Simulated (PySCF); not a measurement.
The aim was a calculation of Se, triplet with PySCF with MN15/6-31G**.

PySCF was given this input:
```python
from pyscf import gto, scf, dft

mol = gto.Mole()
mol.atom = '''
Se    0.00000000    0.00000000    0.00000000
Se    0.00000000    0.00000000    0.00000000
'''
mol.basis = '6-31g**'
mol.charge = 0
mol.spin = 2
mol.verbose = 4
mol.build()

mf = dft.UKS(mol)
mf.xc = 'mn15'
mf.kernel()
```

Output, abridged:

```
PySCF version 2.14.0

[INPUT] verbose = 4
[INPUT] num. atoms = 2
[INPUT] num. electrons = 68
[INPUT] charge = 0
[INPUT] spin (= nelec alpha-beta = 2S) = 2
[INPUT] symmetry False subgroup None
[INPUT] Mole.unit = angstrom
[INPUT] Symbol           X                Y                Z      unit          X                Y                Z       unit  Magmom
[INPUT]  1 Se     0.000000000000   0.000000000000   0.000000000000 AA    0.000000000000   0.000000000000   0.000000000000 Bohr   0.0
[INPUT]  2 Se     0.000000000000   0.000000000000   0.000000000000 AA    0.000000000000   0.000000000000   0.000000000000 Bohr   0.0

WARN: Atoms [0 1] have the same coordinates

WARN: Atoms [1 0] have the same coordinates

Traceback (most recent call last):
  File "input.py", line 12, in <module>
  File "site-packages/pyscf/gto/mole.py", line 2624, in build
  File "site-packages/pyscf/gto/mole.py", line 2854, in dump_input
  File "site-packages/pyscf/gto/mole.py", line 2440, in enuc
  File "site-packages/pyscf/gto/mole.py", line 1545, in classical_coulomb_energy
RuntimeError: Ill geometry
```

Question: Why isn't this the intended calculation, and what should change?

Answer: The line of atom 1 was pasted twice. The program stops before any SCF cycle: `RuntimeError: Ill geometry`. Mend: delete the second copy.
```diff
 mol.atom = '''
-Se    0.00000000    0.00000000    0.00000000
-Se    0.00000000    0.00000000    0.00000000
+    Se    0.000000    0.000000    0.000000
 '''
```
The mended run converges to -2401.51601 Eh.
